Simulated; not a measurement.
Species: neutral oganesson. Configuration: [Rn] 5f14 6d10 7s2 7p6 (a chosen configuration; the ground configuration is not known).

All-electron calculation, Dirac Kohn-Sham, exchange-only LDA, spin-unpolarised, spherical densities, finite nucleus; Fermi nuclear charge, rms radius 6.14 fm (estimated from 0.836 A^(1/3) + 0.57 fm). Program: a radial shooting solver on a logarithmic mesh with Libxc functionals.

Energy parts (hartree):
| part | energy |
|---|---|
| total | -54802.2217 |
| kinetic | 83719.1296 |
| electron-nucleus | -156864.4469 |
| Hartree | 19088.1469 |
| exchange | -745.0514 |

Orbitals (lengths in bohr, moments of r in powers of bohr):
orbital  occ.  eigenvalue (hartree)       <r>  small-component weight
1s1/2       2             -8135.940  0.008833                2.36e-01
2s1/2       2             -1699.167   0.03615                5.92e-02
2p1/2       2             -1667.167   0.02739                6.05e-02
2p3/2       4             -1124.857   0.04196                4.34e-02
3s1/2       2             -461.3686   0.09683                2.08e-02
3p1/2       2             -443.3856   0.08870                2.11e-02
3p3/2       4             -311.0284    0.1147                1.60e-02
3d3/2       4             -280.4565   0.09741                1.59e-02
3d5/2       6             -259.5268    0.1042                1.50e-02
4s1/2       2             -135.7181    0.2080                8.25e-03
4p1/2       2             -126.3755    0.2025                8.24e-03
4p3/2       4             -87.97917    0.2493                6.27e-03
4d3/2       4             -72.92510    0.2401                6.04e-03
4d5/2       6             -67.12958    0.2520                5.66e-03
4f5/2       6             -47.45160    0.2307                5.30e-03
4f7/2       8             -45.71658    0.2362                5.15e-03
5s1/2       2             -37.47428    0.4076                3.24e-03
5p1/2       2             -33.08780    0.4109                3.15e-03
5p3/2       4             -21.61021    0.5000                2.33e-03
5d3/2       4             -15.09311    0.5222                2.09e-03
5d5/2       6             -13.54160    0.5470                1.93e-03
6s1/2       2              -7.97642    0.8061                1.06e-03
6p1/2       2              -6.24734    0.8449                9.66e-04
5f5/2       6              -5.71594    0.6064                1.51e-03
5f7/2       8              -5.35563    0.6206                1.45e-03
6p3/2       4              -3.50413     1.056                6.43e-04
6d3/2       4              -1.39693     1.263                4.47e-04
6d5/2       6              -1.14033     1.346                3.95e-04
7s1/2       2              -0.95338     1.812                2.24e-04
7p1/2       2              -0.50197     2.097                1.64e-04
7p3/2       4              -0.17094     3.023                7.43e-05

The highest occupied level is 7p3/2 at -4.652 eV. The electron density at the nucleus is 6.072e+07 e/bohr^3. The density falls to 0.001 e/bohr^3 at r = 4.91 bohr.

The run behind this took 0.27 s (wall time) on one thread (processor not recorded).
